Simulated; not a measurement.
```yaml
crystal:
  periodic: [false, false, false]
  atoms:
    - {symbol: Sn, position_ang: [0.949075, 1.824334, -1.476182]}
    - {symbol: Sn, position_ang: [-0.511136, -2.005400, -0.715922]}
    - {symbol: Sn, position_ang: [-0.118676, 1.069021, 2.639321]}
    - {symbol: Br, position_ang: [3.342216, 2.653888, -1.869081]}
    - {symbol: Br, position_ang: [0.185059, -1.395782, -3.080745]}
    - {symbol: Br, position_ang: [0.582166, -3.775465, 0.690269]}
    - {symbol: Br, position_ang: [-2.648277, -3.222124, -1.313745]}
    - {symbol: Br, position_ang: [1.758481, -0.424737, 0.042088]}
    - {symbol: Br, position_ang: [0.567508, 3.198340, 1.004573]}
    - {symbol: Br, position_ang: [-2.254400, 2.190703, 3.537323]}
    - {symbol: Br, position_ang: [-1.852026, -0.112758, 0.542101]}
basis:
  gaussian: {orbitals: def2-TZVP, initial_orbitals: start.molden}
hamiltonian: {xc: pbe0, dispersion: d4}
scf: {omitted_lower_state_checks: [starts]}
output: {forces: true, orbitals: {seedname: orbitals}}
```

The file start.molden holds the orbitals of an earlier run on this structure, at another level or in another basis.

```sh
$ dft run in.yaml --threads 4 --pin off --events-out ev --progress --plain --max-ram 6963MiB
```

(1) Does this run fit into the memory that it is given?

## Answers

(1) No. It has 534 basis functions, and the program plans for 10 GiB where 7 GiB are given.

The PBE0-D4/def2-TZVP single point behind this (11 atoms in its input) lasted 23 s of wall time on 4 threads of Arm Neoverse N1. The host was shared, and the program was a development build.
